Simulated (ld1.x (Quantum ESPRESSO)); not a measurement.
Mo: ultrasoft pseudisation with LDA (PZ), fully relativistic reference atom.

The input file (ld1.x (Quantum ESPRESSO) 7.5):

```
&input
   title='Mo', zed=42., rel=2, dft='PZ', iswitch=3,
   config='[Kr] 4d5 4f-2 5s0.5 5p0', rel_dist='average',
   nld=7, rlderiv=4.35, eminld=-3.0, emaxld=5.0, deld=0.02
 /
 &inputp
   pseudotype=3, tm=.true., lloc=-1, rcloc=2.15,
   nlcc=.true., rcore=1.90,
   which_augfun='PSQ', rmatch_augfun=2.45,
   file_pseudopw='Mo.UPF', file_wfcaegen='ae.wfc', file_wfcncgen='nc.wfc', file_beta='beta', file_chi='chi', file_wfcusgen='us.wfc'
 /
7
5S  1  0   0.50   0.00  2.70  2.90  0.0
5S  1  0   0.00   1.85  2.70  2.90  0.0
5P  2  1   0.00   0.00  3.05  4.00  0.0
5P  2  1   0.00   2.15  3.05  4.00  0.0
4D  3  2   5.00   0.00  2.30  2.50  0.0
4D  3  2   0.00   3.85  2.30  2.50  0.0
4F  4  3  -2.00   0.05  2.85  3.50  0.0
 &test
   configts(1)='4d5 5s0.5 5p0'
 /
```

Command:

```bash
ld1.x < Mo.in > Mo.out
```

The program printed (shortened: banner, matrices, multipoles, cross overlaps and the repeated all-electron block are left out):

```
Program LD1 v.7.5

     !!!!!!!!!!!!!!!!!!! WARNING !!!!!!!!!!!!!!!!!!!!!!!
     Message from routine ld1_readin:
     US requires at least two energies per channel 4F
     !!!!!!!!!!!!!!!!!!!!!!!!!!!!!!!!!!!!!!!!!!!!!!!!!!!

     !!!!!!!!!!!!!!!!!!! WARNING !!!!!!!!!!!!!!!!!!!!!!!
     Message from routine ld1_readin:
     US requires at least two energies per channel 4F
     !!!!!!!!!!!!!!!!!!!!!!!!!!!!!!!!!!!!!!!!!!!!!!!!!!!
     --------------------------- All-electron run ----------------------------

     Mo
     dirac relativistic calculation

     atomic number is 42.00
     dft =PZ   lsd =0 sic =0 latt =0  beta=0.20 tr2=1.0E-14
     Exchange-correlation= PZ
                           (   1   1   0   0   0   0   0)
     mesh =1229 r(mesh) = 100.71859 a.u. xmin = -7.00 dx = 0.01250
     1 Ry =  13.60569312 eV, c = 137.03599908

     n l j   nl                  e(Ry)          e(Ha)          e(eV)
     Spin orbit split results
     1 0 0.5 1S 1( 2.00)     -1454.4607      -727.2304    -19788.9462
     2 0 0.5 2S 1( 2.00)      -205.6342      -102.8171     -2797.7960
     2 1 0.5 2P 1( 2.00)      -189.3252       -94.6626     -2575.9001
     2 1 1.5 2P 1( 4.00)      -181.5062       -90.7531     -2469.5176
     3 0 0.5 3S 1( 2.00)       -35.1596       -17.5798      -478.3703
     3 1 0.5 3P 1( 2.00)       -28.9494       -14.4747      -393.8764
     3 1 1.5 3P 1( 4.00)       -27.6607       -13.8304      -376.3436
     4 0 0.5 4S 1( 2.00)        -4.9727        -2.4863       -67.6569
     4 1 0.5 4P 1( 2.00)        -3.2031        -1.6015       -43.5801
     4 1 1.5 4P 1( 4.00)        -3.0176        -1.5088       -41.0560
     3 2 1.5 3D 1( 4.00)       -16.6380        -8.3190      -226.3721
     3 2 2.5 3D 1( 6.00)       -16.3938        -8.1969      -223.0494
     4 2 1.5 4D 1( 2.00)        -0.5359        -0.2679        -7.2910
     4 2 2.5 4D 1( 3.00)        -0.5204        -0.2602        -7.0804
     5 0 0.5 5S 1( 0.50)        -0.5262        -0.2631        -7.1599
     5 1 0.5 5P 1( 0.00)        -0.2667        -0.1334        -3.6289
     5 1 1.5 5P 1( 0.00)        -0.2557        -0.1278        -3.4786
     Averaged results
     1 0     1S 1( 2.00)     -1454.4607      -727.2304    -19788.9462
     2 0     2S 1( 2.00)      -205.6342      -102.8171     -2797.7960
     2 1     2P 1( 6.00)      -184.1125       -92.0563     -2504.9784
     3 0     3S 1( 2.00)       -35.1596       -17.5798      -478.3703
     3 1     3P 1( 6.00)       -28.0903       -14.0451      -382.1879
     4 0     4S 1( 2.00)        -4.9727        -2.4863       -67.6569
     4 1     4P 1( 6.00)        -3.0794        -1.5397       -41.8974
     3 2     3D 1(10.00)       -16.4915        -8.2458      -224.3785
     4 2     4D 1( 5.00)        -0.5266        -0.2633        -7.1647
     5 0     5S 1( 0.50)        -0.5262        -0.2631        -7.1599
     5 1     5P 1( 0.00)        -0.2594        -0.1297        -3.5287

     final scf error:  7.7E-15 reached in  35 iterations

     Etot =   -8089.789060 Ry,   -4044.894530 Ha, -110067.187382 eV

     Ekin =    8386.106862 Ry,    4193.053431 Ha,  114098.796463 eV
     Encl =  -19544.754368 Ry,   -9772.377184 Ha, -265919.930098 eV
     Eh   =    3307.557855 Ry,    1653.778927 Ha,   45001.617159 eV
     Exc  =    -238.699409 Ry,    -119.349704 Ha,   -3247.670906 eV

     normalization and overlap integrals

     s(1S/1S) =  1.000000  <r> =   0.0352  <r2> =    0.0017  r(max) =   0.0229
     s(2S/2S) =  1.000000  <r> =   0.1536  <r2> =    0.0279  r(max) =   0.1303
     s(2P/2P) =  1.000000  <r> =   0.1308  <r2> =    0.0210  r(max) =   0.1015
     s(2P/2P) =  1.000000  <r> =   0.1354  <r2> =    0.0224  r(max) =   0.1054
     s(3S/3S) =  1.000000  <r> =   0.4295  <r2> =    0.2115  r(max) =   0.3819
     s(3P/3P) =  1.000000  <r> =   0.4239  <r2> =    0.2094  r(max) =   0.3724
     s(3P/3P) =  1.000000  <r> =   0.4345  <r2> =    0.2198  r(max) =   0.3819
     s(4S/4S) =  1.000000  <r> =   1.1066  <r2> =    1.3906  r(max) =   0.9874
     s(4P/4P) =  1.000000  <r> =   1.2159  <r2> =    1.6998  r(max) =   1.0511
     s(4P/4P) =  1.000000  <r> =   1.2481  <r2> =    1.7915  r(max) =   1.0777
     s(3D/3D) =  1.000000  <r> =   0.4135  <r2> =    0.2059  r(max) =   0.3206
     s(3D/3D) =  1.000000  <r> =   0.4170  <r2> =    0.2092  r(max) =   0.3246
     s(4D/4D) =  1.000000  <r> =   1.9320  <r2> =    4.6389  r(max) =   1.3838
     s(4D/4D) =  1.000000  <r> =   1.9587  <r2> =    4.7729  r(max) =   1.4012
     s(5S/5S) =  1.000000  <r> =   3.3671  <r2> =   12.9155  r(max) =   2.8572
     s(5P/5P) =  1.000000  <r> =   4.3882  <r2> =   22.1527  r(max) =   3.6231
     s(5P/5P) =  1.000000  <r> =   4.5015  <r2> =   23.2969  r(max) =   3.7148

     ------------------------ End of All-electron run ------------------------

     --------------------- Generating US pseudopotential ---------------------

      Generating local potential from pseudized AE potential:
      Matching radius rcloc =   2.1500

      Local pseudo, rcloc= 2.143 Estimated cut-off energy=     5.31 Ry

      Computing core charge for nlcc:

       r > 1.92 : true rho core
       r < 1.92 : rho core = a sin(br)/r    a=   2.09  b=   1.42

      Integrated core pseudo-charge :   3.56

     Fully relativistic calculation: |psi|^2

     Wfc 5S LC norm =  0.99996591 SC norm =  0.00003345 missing  0.00000063

     Wfc 5P LC norm =  0.99998040 SC norm =  0.00001948 missing  0.00000012

     Wfc 5P LC norm =  0.99998131 SC norm =  0.00001700 missing  0.00000169

     Wfc 4D LC norm =  0.99989119 SC norm =  0.00010879 missing  0.00000001

     Wfc 4D LC norm =  0.99989377 SC norm =  0.00010603 missing  0.00000020
      Wfc-us  5S rcutus= 2.893  Estimated cut-off energy=     5.33 Ry
      Wfc-us  5S rcutus= 2.893  Estimated cut-off energy=    10.37 Ry
      Wfc-us  5P rcutus= 4.004  Estimated cut-off energy=     4.76 Ry
      Wfc-us  5P rcutus= 4.004  Estimated cut-off energy=     4.73 Ry
      Wfc-us  5P rcutus= 4.004  Estimated cut-off energy=     4.88 Ry
      Wfc-us  5P rcutus= 4.004  Estimated cut-off energy=     4.76 Ry
      Wfc-us  4D rcutus= 2.490  Estimated cut-off energy=    18.77 Ry
      Wfc-us  4D rcutus= 2.490  Estimated cut-off energy=    18.75 Ry
      Wfc-us  4D rcutus= 2.490  Estimated cut-off energy=    19.48 Ry
      Wfc-us  4D rcutus= 2.490  Estimated cut-off energy=    19.41 Ry
      Wfc-us  4F rcutus= 3.534  Estimated cut-off energy=    11.33 Ry
      Wfc-us  4F rcutus= 3.534  Estimated cut-off energy=    11.33 Ry

     Q pseudized with Bessel functions
     Expected ecutrho=     117.5066 due to l1=  3   l2=  3

     ------------------- End of pseudopotential generation -------------------

     Computing logarithmic derivative in   4.34315
     Computing logarithmic derivative in   4.34315
     Computing the partial wave expansion
     R is outside the sphere for l=    0 j= 0.50
     R is outside the sphere for l=    0 j= 0.50
     R is outside the sphere for l=    1 j= 0.50
     R is outside the sphere for l=    1 j= 0.50
     R is outside the sphere for l=    1 j= 1.50
     R is outside the sphere for l=    1 j= 1.50
     R is outside the sphere for l=    2 j= 1.50
     R is outside the sphere for l=    2 j= 1.50
     R is outside the sphere for l=    2 j= 2.50
     R is outside the sphere for l=    2 j= 2.50
     R is outside the sphere for l=    3 j= 2.50
     R is outside the sphere for l=    3 j= 3.50

     ---------------------- Testing the pseudopotential ----------------------

     Mo
     dirac relativistic calculation

     atomic number is 42.00   valence charge is  6.00
     dft =PZ   lsd =0 sic =0 latt =0  beta=0.20 tr2=1.0E-14
     mesh =1229 r(mesh) = 100.71859 xmin = -7.00 dx = 0.01250

     n l  j  nl             e AE (Ry)       e PS (Ry)    De AE-PS (Ry)
     3 2 1.5 4D   1( 2.00)       -0.53588       -0.53588       -0.00000
     3 2 2.5 4D   1( 3.00)       -0.52040       -0.52040        0.00000
     1 0 0.5 5S   1( 0.50)       -0.52624       -0.52624        0.00000
     2 1 0.5 5P   1( 0.00)       -0.26672       -0.26672       -0.00000
     2 1 1.5 5P   1( 0.00)       -0.25567       -0.25567        0.00000

     eps = 2.1E-15  iter =  3

     Etot =   -8089.789060 Ry,   -4044.894530 Ha, -110067.187382 eV
     Etotps =   -18.824461 Ry,      -9.412230 Ha,    -256.119833 eV

     Ekin =       9.279393 Ry,       4.639697 Ha,     126.252579 eV
     Encl =     -40.503308 Ry,     -20.251654 Ha,    -551.075576 eV
     Ehrt =      13.790466 Ry,       6.895233 Ha,     187.628848 eV
     Ecxc =      -7.604124 Ry,      -3.802062 Ha,    -103.459376 eV
     (Ecc =      -2.734892 Ry,      -1.367446 Ha,     -37.210108 eV)
     Epseu=       6.213112 Ry,       3.106556 Ha,      84.533692 eV

     ---------------------- End of pseudopotential test ----------------------
```

Generation and configuration tests took about 3.8 s on one core of a shared server CPU.

Transferability test of the new file with ld1.x, input:

```
&input
   title='Mo', zed=42., rel=2, dft='PZ', iswitch=2,
   config='[Kr] 4d5 4f-2 5s0.5 5p0', rel_dist='average'
 /
 &test
   file_pseudo='Mo.UPF', nconf=8,
   configts(1)='4d5 5s0.5 5p0',
   configts(2)='4d5 5s1 5p0',
   configts(3)='4d5 5s0 5p0',
   configts(4)='4d4 5s0 5p0',
   configts(5)='4d5 5s0 5p1',
   configts(6)='4d2 5s0 5p0',
   configts(7)='4d6 5s0 5p0',
   configts(8)='4d4 5s2 5p0'
 /
```

```bash
ld1.x < Mo.test.in > Mo.test.out
```

Pseudopotential blocks of its output, shortened (energy terms left out; the distinct warnings before each block abridged to one line each):

```
     ---------------------- Testing the pseudopotential ----------------------

     n l  j  nl             e AE (Ry)       e PS (Ry)    De AE-PS (Ry)
     3 2 1.5 4D   1( 2.00)       -0.53588       -0.53588       -0.00000
     3 2 2.5 4D   1( 3.00)       -0.52040       -0.52040        0.00000
     1 0 0.5 5S   1( 0.50)       -0.52624       -0.52624        0.00000
     2 1 0.5 5P   1( 0.00)       -0.26672       -0.26672       -0.00000
     2 1 1.5 5P   1( 0.00)       -0.25567       -0.25567        0.00000

     eps = 2.1E-15  iter =  3

     Etot =   -8089.789060 Ry,   -4044.894530 Ha, -110067.187382 eV
     Etotps =   -18.824461 Ry,      -9.412230 Ha,    -256.119833 eV

     ---------------------- End of pseudopotential test ----------------------

          ---------------------- Testing the pseudopotential ----------------------

     n l  j  nl             e AE (Ry)       e PS (Ry)    De AE-PS (Ry)
     3 2 1.5 4D   1( 2.00)       -0.29844       -0.29918        0.00074
     3 2 2.5 4D   1( 3.00)       -0.28336       -0.28366        0.00030
     1 0 0.5 5S   1( 1.00)       -0.31820       -0.31793       -0.00027
     2 1 0.5 5P   1( 0.00)       -0.09097       -0.09083       -0.00014
     2 1 1.5 5P   1( 0.00)       -0.08321       -0.08310       -0.00011

     eps = 4.3E-16  iter =  9

     Etot =   -8089.999557 Ry,   -4044.999778 Ha, -110070.051331 eV
     Etotps =   -19.034891 Ry,      -9.517445 Ha,    -258.982885 eV
     dEtot_ae =      -0.210496 Ry
     dEtot_ps =      -0.210430 Ry,   Delta E=      -0.000066 Ry

     ---------------------- End of pseudopotential test ----------------------

          ---------------------- Testing the pseudopotential ----------------------

     n l  j  nl             e AE (Ry)       e PS (Ry)    De AE-PS (Ry)
     3 2 1.5 4D   1( 2.00)       -0.79324       -0.79235       -0.00088
     3 2 2.5 4D   1( 3.00)       -0.77730       -0.77693       -0.00037
     1 0 0.5 5S   1( 0.00)       -0.74597       -0.74647        0.00050
     2 1 0.5 5P   1( 0.00)       -0.45600       -0.45639        0.00039
     2 1 1.5 5P   1( 0.00)       -0.44171       -0.44204        0.00034

     eps = 3.5E-15  iter = 11

     Etot =   -8089.471354 Ry,   -4044.735677 Ha, -110062.864766 eV
     Etotps =   -18.506644 Ry,      -9.253322 Ha,    -251.795722 eV
     dEtot_ae =       0.317706 Ry
     dEtot_ps =       0.317816 Ry,   Delta E=      -0.000110 Ry

     ---------------------- End of pseudopotential test ----------------------

          Warning: n=1, l=0 expected 0 nodes, found 1
     ---------------------- Testing the pseudopotential ----------------------

     n l  j  nl             e AE (Ry)       e PS (Ry)    De AE-PS (Ry)
     3 2 1.5 4D   1( 1.60)       -1.55869       -1.57544        0.01675  !
     3 2 2.5 4D   1( 2.40)       -1.54013       -1.55423        0.01410  !
     1 0 0.5 5S   1( 0.00)       -1.32319       -1.38223        0.05903  !
     2 1 0.5 5P   1( 0.00)       -0.95808       -0.95975        0.00167
     2 1 1.5 5P   1( 0.00)       -0.93529       -0.93731        0.00202

     eps = 8.9E-15  iter =  9

     Etot =   -8088.317280 Ry,   -4044.158640 Ha, -110047.162790 eV
     Etotps =   -17.347367 Ry,      -8.673684 Ha,    -236.022957 eV
     dEtot_ae =       1.471780 Ry
     dEtot_ps =       1.477093 Ry,   Delta E=      -0.005313 Ry

     ---------------------- End of pseudopotential test ----------------------

          ---------------------- Testing the pseudopotential ----------------------

     n l  j  nl             e AE (Ry)       e PS (Ry)    De AE-PS (Ry)
     3 2 1.5 4D   1( 2.00)       -0.39142       -0.39178        0.00036
     3 2 2.5 4D   1( 3.00)       -0.37592       -0.37624        0.00032
     1 0 0.5 5S   1( 0.00)       -0.38499       -0.38504        0.00005
     2 1 0.5 5P   1( 0.33)       -0.14530       -0.14531        0.00001
     2 1 1.5 5P   1( 0.67)       -0.13656       -0.13657        0.00001

     eps = 3.2E-15  iter = 11

     Etot =   -8089.761276 Ry,   -4044.880638 Ha, -110066.809365 eV
     Etotps =   -18.796662 Ry,      -9.398331 Ha,    -255.741620 eV
     dEtot_ae =       0.027784 Ry
     dEtot_ps =       0.027798 Ry,   Delta E=      -0.000014 Ry

     ---------------------- End of pseudopotential test ----------------------

          Warning: n=2, l=1 expected 0 nodes, found 1
     Warning: n=3, l=2 expected 0 nodes, found 1
     ---------------------- Testing the pseudopotential ----------------------

     n l  j  nl             e AE (Ry)       e PS (Ry)    De AE-PS (Ry)
     3 2 1.5 4D   1( 0.80)       -3.43067       -3.59182        0.16115  !
     3 2 2.5 4D   1( 1.20)       -3.40655       -3.55689        0.15034  !
     1 0 0.5 5S   1( 0.00)       -2.69991       -2.73058        0.03067  !
     2 1 0.5 5P   1( 0.00)       -2.20223       -2.28999        0.08776  !
     2 1 1.5 5P   1( 0.00)       -2.16186       -2.27340        0.11155  !

     eps = 6.4E-19  iter =  7

     Etot =   -8083.418590 Ry,   -4041.709295 Ha, -109980.512726 eV
     Etotps =   -12.307410 Ry,      -6.153705 Ha,    -167.450837 eV
     dEtot_ae =       6.370470 Ry
     dEtot_ps =       6.517051 Ry,   Delta E=      -0.146581 Ry

     ---------------------- End of pseudopotential test ----------------------

          ---------------------- Testing the pseudopotential ----------------------

     n l  j  nl             e AE (Ry)       e PS (Ry)    De AE-PS (Ry)
     3 2 1.5 4D   1( 2.40)       -0.19338       -0.19220       -0.00118
     3 2 2.5 4D   1( 3.60)       -0.17987       -0.18009        0.00021
     1 0 0.5 5S   1( 0.00)       -0.27347       -0.27545        0.00198
     2 1 0.5 5P   1( 0.00)       -0.06788       -0.06930        0.00142
     2 1 1.5 5P   1( 0.00)       -0.06176       -0.06307        0.00131

     eps = 2.1E-17  iter = 10

     Etot =   -8089.939217 Ry,   -4044.969609 Ha, -110069.230370 eV
     Etotps =   -18.973452 Ry,      -9.486726 Ha,    -258.146972 eV
     dEtot_ae =      -0.150157 Ry
     dEtot_ps =      -0.148992 Ry,   Delta E=      -0.001165 Ry

     ---------------------- End of pseudopotential test ----------------------

          ---------------------- Testing the pseudopotential ----------------------

     n l  j  nl             e AE (Ry)       e PS (Ry)    De AE-PS (Ry)
     3 2 1.5 4D   1( 1.60)       -0.43636       -0.44223        0.00587  !
     3 2 2.5 4D   1( 2.40)       -0.41953       -0.42285        0.00331
     1 0 0.5 5S   1( 2.00)       -0.37341       -0.37310       -0.00031
     2 1 0.5 5P   1( 0.00)       -0.12059       -0.11990       -0.00069
     2 1 1.5 5P   1( 0.00)       -0.11080       -0.11031       -0.00049

     eps = 3.9E-16  iter = 13

     Etot =   -8089.989378 Ry,   -4044.994689 Ha, -110069.912852 eV
     Etotps =   -19.021473 Ry,      -9.510737 Ha,    -258.800327 eV
     dEtot_ae =      -0.200318 Ry
     dEtot_ps =      -0.197013 Ry,   Delta E=      -0.003306 Ry

     ---------------------- End of pseudopotential test ----------------------
```
